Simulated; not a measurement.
Ac II, 88 electrons, occupied as [Rn] 6d(up 0.5, down 0.5) 7s(up 0.75, down 0.25) (fractional occupations, a model configuration).

Calculated with a radial shooting solver on a logarithmic mesh with Libxc functionals: scalar-relativistic Kohn-Sham, BLYP, spin-polarised, spherical densities, point nucleus.

Energy parts (hartree):
part                       energy
total                 -25704.8615
kinetic                29869.9049
electron-nucleus      -64745.3064
Hartree                 9616.3649
exchange-correlation    -445.8248

Orbitals (lengths in bohr, moments of r in powers of bohr; r(90%) holds 90 % of the orbital's charge):
| orbital | occ. | eigenvalue (hartree) | <r^2> | r(90%) | <r> |
|---|---|---|---|---|---|
| 1s up | 1 | -3937.307 | 0.0002866 | 0.0264 | 0.01431 |
| 1s down | 1 | -3937.307 | 0.0002866 | 0.0264 | 0.01431 |
| 2s up | 1 | -727.0232 | 0.004303 | 0.0938 | 0.06016 |
| 2s down | 1 | -727.0232 | 0.004303 | 0.0938 | 0.06016 |
| 2p up | 3 | -610.2490 | 0.003790 | 0.0909 | 0.05562 |
| 2p down | 3 | -610.2489 | 0.003790 | 0.0909 | 0.05562 |
| 3s up | 1 | -181.4411 | 0.02758 | 0.228 | 0.1552 |
| 3s down | 1 | -181.4410 | 0.02758 | 0.228 | 0.1552 |
| 3p up | 3 | -148.7575 | 0.02926 | 0.238 | 0.1588 |
| 3p down | 3 | -148.7574 | 0.02926 | 0.238 | 0.1588 |
| 3d up | 5 | -119.0290 | 0.02431 | 0.223 | 0.1442 |
| 3d down | 5 | -119.0289 | 0.02431 | 0.223 | 0.1442 |
| 4s up | 1 | -45.22712 | 0.1286 | 0.483 | 0.3376 |
| 4s down | 1 | -45.22699 | 0.1286 | 0.483 | 0.3376 |
| 4p up | 3 | -34.54319 | 0.1492 | 0.524 | 0.3625 |
| 4p down | 3 | -34.54305 | 0.1492 | 0.524 | 0.3625 |
| 4d up | 5 | -23.32518 | 0.1639 | 0.559 | 0.3774 |
| 4d down | 5 | -23.32503 | 0.1639 | 0.559 | 0.3774 |
| 4f up | 7 | -11.25522 | 0.1688 | 0.590 | 0.3788 |
| 4f down | 7 | -11.25506 | 0.1688 | 0.590 | 0.3788 |
| 5s up | 1 | -9.86230 | 0.5693 | 1.01 | 0.7137 |
| 5s down | 1 | -9.86202 | 0.5693 | 1.01 | 0.7137 |
| 5p up | 3 | -6.63864 | 0.7267 | 1.15 | 0.8046 |
| 5p down | 3 | -6.63829 | 0.7266 | 1.15 | 0.8046 |
| 5d up | 5 | -3.14768 | 1.050 | 1.40 | 0.9610 |
| 5d down | 5 | -3.14711 | 1.050 | 1.40 | 0.9609 |
| 6s up | 1 | -1.69801 | 2.852 | 2.27 | 1.598 |
| 6s down | 1 | -1.69707 | 2.849 | 2.27 | 1.597 |
| 6p up | 3 | -0.94329 | 4.374 | 2.85 | 1.972 |
| 6p down | 3 | -0.94157 | 4.357 | 2.84 | 1.968 |
| 7s up | 0.75 | -0.32097 | 17.91 | 5.73 | 4.005 |
| 7s down | 0.25 | -0.31314 | 18.10 | 5.78 | 4.022 |
| 6d up | 0.5 | -0.27172 | 12.01 | 4.90 | 3.221 |
| 6d down | 0.5 | -0.26572 | 11.98 | 4.90 | 3.213 |

The highest occupied level is 6d down at -7.231 eV. Spin moment in Bohr magnetons: 0.5. Summed over all electrons, <r^2> = 83.50 bohr^2, which gives a Langevin (diamagnetic) susceptibility term of -66.1 x 10^-6 cm^3/mol.

Timing: the run behind this needed 0.4 s of wall time on one thread (processor not recorded).
